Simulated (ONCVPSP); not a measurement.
Pseudopotential generation for polonium: ONCV, PBE, scalar-relativistic.

- Element: polonium (Po)
- Generator: ONCVPSP 4.0.1
- Type: optimised norm-conserving Vanderbilt (ONCV)
- Functional: PBE
- Relativity: scalar-relativistic
- Frozen core: [Xe] 4f14 5d10
- Valence charge: 6
- Reference configuration: 6s2 6p2 (charge +2)
- Partial waves: 6s: rc 1.50 bohr, ncon 5, nbas 9, qcut 4.2 1/bohr, 2 projectors, debl 2.9 Ha; 6p: rc 2.05 bohr, ncon 4, nbas 7, qcut 3.8 1/bohr, 3 projectors, debl 0.6 Ha
- Local potential: polynomial inside 1.05 bohr (lpopt 5, dvloc0 0 Ha)
- Core correction: none

**Question.** Is a potential produced?

**Answer.** No. ONCVPSP 4.0.1 stopped with "optimize: ERROR ps0norm > uunorm, code will stop": the continuity conditions at rc already need more norm inside rc than the all-electron wave has, so norm conservation cannot be met. It happened in the s channel.

Timing: the ONCVPSP run behind this lasted 0.34 s of wall time on one thread (processor not recorded).
